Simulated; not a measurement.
Species: Ne4+. Configuration: [He] 2s2 2p2.

All-electron calculation, scalar-relativistic Kohn-Sham, MS2 meta-GGA, spin-polarised, spherical densities, finite nucleus; open shells are filled with parallel spins first; meta-GGA in the generalised Kohn-Sham scheme; Fermi nuclear charge, rms radius 3.0055 fm. Program: a radial shooting solver on a logarithmic mesh with Libxc functionals.

Energy parts (eV):
| part | energy |
|---|---|
| total | -3289.000 |
| kinetic | 3292.089 |
| electron-nucleus | -7288.936 |
| Hartree | 972.256 |
| exchange-correlation | -264.409 |

Orbitals (lengths in bohr, moments of r in powers of bohr; <r^-3> diverges for s and p1/2):
orbital  occ.  eigenvalue (eV)  <r^-3>   <1/r>     <r^4>
1s up       1        -958.5015       -   9.644  0.002907
1s down     1        -955.3777       -   9.665  0.002858
2s up       1        -136.0054       -   1.931    0.7830
2s down     1        -127.8189       -   1.882    0.8684
2p up       2        -112.3969   18.60   1.832    0.7369
2p down     0        -104.6002   17.82   1.789    0.8513
3s up       0         -40.9932       -  0.6628     36.97

The highest occupied level is 2p up at -112.40 eV. The electron density at the nucleus is 662.1 e/bohr^3 (large components only).

Time and hardware: the run behind this took 0.15 s on one thread (processor not recorded).
